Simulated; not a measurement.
The numbers below are computed, except where a source is named.
Species: Bk II. Configuration: [Rn] 5f9 7s1.

Level of theory: Dirac Kohn-Sham, PBEsol, spin-unpolarised, spherical densities, finite nucleus; open shells fill j = l - 1/2 first; Fermi nuclear charge, rms radius 5.82 fm (estimated from 0.836 A^(1/3) + 0.57 fm) (a radial shooting solver on a logarithmic mesh with Libxc functionals).

Energy parts (hartree):
| part | energy |
|---|---|
| total | -32191.3200 |
| kinetic | 40583.7704 |
| electron-nucleus | -84155.7913 |
| Hartree | 11901.6087 |
| exchange-correlation | -520.9077 |

Orbitals (lengths in bohr, moments of r in powers of bohr; r(90%) holds 90 % of the orbital's charge):
orbital  occ.  eigenvalue (hartree)      <r^2>  r(90%)
1s1/2       2             -4838.553  0.0002250  0.0235
2s1/2       2             -922.5062   0.003283  0.0827
2p1/2       2             -892.4752   0.002230  0.0712
2p3/2       4             -708.9661   0.003388  0.0857
3s1/2       2             -236.9090    0.02128   0.201
3p1/2       2             -222.9197    0.01898   0.193
3p3/2       4             -180.0549    0.02504   0.220
3d3/2       4             -157.8273    0.01865   0.196
3d5/2       6             -149.4007    0.02025   0.203
4s1/2       2             -62.30582    0.09758   0.421
4p1/2       2             -55.84226    0.09655   0.422
4p3/2       4             -44.36699     0.1229   0.475
4d3/2       4             -34.07853     0.1205   0.479
4d5/2       6             -32.00823     0.1287   0.494
4f5/2       6             -18.45181     0.1186   0.492
4f7/2       8             -17.88851     0.1224   0.499
5s1/2       2             -14.28554     0.4054   0.849
5p1/2       2             -11.66354     0.4346   0.884
5p3/2       4              -8.77235     0.5540   0.999
5d3/2       4              -4.92020     0.6817    1.13
5d5/2       6              -4.49031     0.7321    1.17
5f5/2       6              -0.38921      1.874    1.99
5f7/2       3              -0.33596      2.057    2.10
6s1/2       2              -2.22054      1.991    1.90
6p1/2       2              -1.45413      2.508    2.16
6p3/2       4              -1.00938      3.513    2.57
7s1/2       1              -0.33895      14.69    5.24

The highest occupied level is 5f7/2 at -9.142 eV. The electron density at the nucleus is 9.439e+06 e/bohr^3. Summed over all electrons, <r^2> = 70.40 bohr^2, which gives a Langevin (diamagnetic) susceptibility term of -55.8 x 10^-6 cm^3/mol.

Cost: the run behind this took 0.28 s of wall time on one thread (processor not recorded).
